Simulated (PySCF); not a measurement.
## NQR parameters of (MeMg-mu-Br)2

Geometry:
```csv
atom,x (Å),y (Å),z (Å)
Mg1,-1.426,-1.548,-1.225
C2,-2.025,-0.579,0.528
Br3,0.854,-2.694,-0.827
Mg4,1.244,-0.108,-0.932
C5,1.937,1.256,0.477
Br6,-0.497,0.223,-2.857
H7,-2.674,0.274,0.334
H8,-2.492,-1.188,1.300
H9,-1.082,-0.194,0.940
H10,1.227,2.076,0.570
H11,2.903,1.694,0.238
H12,2.032,0.786,1.454
```

[PySCF 2.14 with density-fitted X2C routines: field gradients with picture change; PBE0/pcSseg-1 (x2c-TZVPall-2c with s functions decontracted on Br), spin–orbit X2C-1e with SNSO screening, gas phase, Gaussian nuclear model, structure from GFN2-xTB] The geometry comes from tight binding, so the shape of the complex may be an artefact.

Quadrupole moments (barn): 79Br 0.313.

**Question.** Give Vzz, the asymmetry η and eQq/h.

**Answer.** 
```json
{"nucleus": "79Br", "atoms": "Br3/Br6", "Vzz (au)": "-1.923", "η": "0.12", "eQq/h (MHz)": "-141.4"}
```

**Question.** Where would the pure NQR of 79Br at Br3/Br6 lie?

**Answer.** I = 3/2: ν = ½|eQq/h|(1 + η²/3)^½ = 71 MHz, an estimate for the free molecule; solids mostly lie some per cent lower.

**Question.** What do the heavy atoms' gradients become without picture change?

**Answer.** 
```json
{"atoms": "Br3/Br6", "with picture change": "-1.923", "without": "-1.985"}
```

Vzz in au. Without picture change the untransformed operator acts on decoupled orbitals, whose amplitude near the nucleus is too large.

The PySCF run behind this (12 atoms in its input) took 8.8 min (wall time) on one thread of AMD EPYC, with a peak memory of 1.7 GiB. The host was shared with other jobs.
